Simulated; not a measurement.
Reactions of `[OH][Al]([OH])[OH]`.

Isolated molecules relaxed with PBE0-D4/def2-TZVP; ΔE leaves out vibrations. CCSD(T)/CBS adds triple-zeta CCSD(T) − MP2 to the extrapolated MP2 energy (def2 sets, frozen cores). This one scheme is used for every species. DFT in def2-TZVPP. B3LYP here is the variant with VWN-RPA as its local correlation; programs differ in this. Open shells (•) are unrestricted, without spin–orbit coupling. Elements past krypton have def2 core potentials. For Mo, Se, Zr outer-core shells are correlated without core-valence functions, which leaves a few kJ/mol of doubt a bond. Scalar relativity is left out up to krypton. One conformer a species, not always the lowest.

| reaction | B3LYP-D4 (eV) | ωB97M-V (eV) | HF/CBS(def2) (eV) | CCSD(T)/CBS(def2) (eV) |
| --- | --- | --- | --- | --- |
| `[OH][Al]([OH])[OH]` + `F[CH2][AlH][O][SiH3]` → `[OH][Al]([OH])[O][SiH3]` + `[OH][AlH][CH2]F` | 0.00 | -0.01 | -0.02 | -0.01 |
| `[OH][Al]([OH])[OH]` → `[OH][Al][OH]`• + `[OH]`• | 5.55 | 5.80 | 4.28 | 5.81 |
| `[OH][Al]([OH])[OH]` + `C[N](C)[Mo](=[O])(=[O])[F]` → `C[N](C)[Al]([OH])[OH]` + `[O]=[Mo](=[O])([OH])[F]` | 0.60 | 0.53 | 0.50 | 0.67 |
| `[OH][Al]([OH])[OH]` + `C[O][Zr]([OH])([OH])[SH]` → `C[O][Al]([OH])[OH]` + `[OH][Zr]([OH])([OH])[SH]` | 0.17 | 0.15 | 0.13 | 0.19 |
| `[OH][Al]([OH])[OH]` + H₂Se → `[OH][Al]([OH])[SeH]` + H₂O | 0.26 | 0.24 | 0.31 | 0.18 |
| `[OH][Al]([OH])[OH]` + `C=C[Si](N)(O)F` → `C=[CH][Al]([OH])[OH]` + `N[Si](O)(O)F` | 0.17 | 0.14 | 0.08 | 0.16 |
| `[OH][Al]([OH])[OH]` + `CC1B[SiH2]1` → `[OH][Al]([OH])[CH]1B[SiH2]1` + CH₃OH | 1.31 | 1.21 | 1.37 | 1.28 |
| `[OH][Al]([OH])[OH]` + NH₃ → `[NH2][Al]([OH])[OH]` + H₂O | 0.52 | 0.52 | 0.55 | 0.49 |
| `[OH][Al]([OH])[OH]` + `CCC[SiH2]O` → `C[CH2][Al]([OH])[OH]` + `OC[SiH2]O` | 2.11 | 2.12 | 2.24 | 2.21 |
| `[OH][Al]([OH])[OH]` + `OP[SiH2][SeH]` → `[OH][Al]([OH])[SeH]` + `O[SiH2]PO` | -0.01 | -0.05 | -0.11 | -0.03 |

Largest T1 diagnostic: 0.025, for `[O]=[Mo](=[O])([OH])[F]`.

Wall-clock times of runs on species here (2 to 15 atoms): PBE0-D4/def2-TZVPP single point (28 runs), 0.2 to 16 s each on 2 to 4 threads, plus one NVIDIA H100 GPU for one of the runs; PBE0-D4/def2-TZVP vibrational analysis (24 runs), 0.8 s to 4.1 min each on 2 to 4 threads, plus one NVIDIA H100 GPU for 2 of the runs. They ran on various AMD EPYC, Arm Neoverse and Intel Xeon processors (where recorded). Some hosts and some GPUs were shared, and the program was a development build.
